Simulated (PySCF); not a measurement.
Cl2Hg, singlet, geometry from GFN2-xTB (such geometries of metal compounds can be far from the true shape) (core potentials on Hg).

Input for PySCF:
```python
from pyscf import gto, scf, dft
from pyscf.prop import polarizability

mol = gto.Mole()
mol.atom = '''
    Hg    0.000000    0.000000    0.000000
    Cl   -0.000000   -0.000000   -2.301271
    Cl    0.000000    0.000000    2.301271
'''
mol.basis = 'def2-svp'
mol.ecp = {'Hg': 'def2-svp'}
mol.charge = 0
mol.spin = 0
mol.verbose = 4
mol.build()

mf = dft.RKS(mol)
mf.xc = 'camb3lyp'
mf.kernel()
alpha = mf.Polarizability().polarizability()[2, 2]
print('alpha_zz =', alpha)
```

**Question.** Estimate the HOMO-LUMO gap that PySCF with CAMB3LYP/def2-SVP, polarisability returns for this input.

**Answer.** 8.56 eV

**Question.** Predict the nuclear repulsion energy from CAMB3LYP/def2-SVP, polarisability.

**Answer.** 189.5938 Eh

**Question.** What is the computed Mulliken (on the basis functions themselves) charges in atom order (CAMB3LYP/def2-SVP, polarisability)?

**Answer.** Hg1 0.54, Cl2 -0.27, Cl3 -0.27

**Question.** Give the number of basis functions at the level CAMB3LYP/def2-SVP, polarisability.

**Answer.** 68
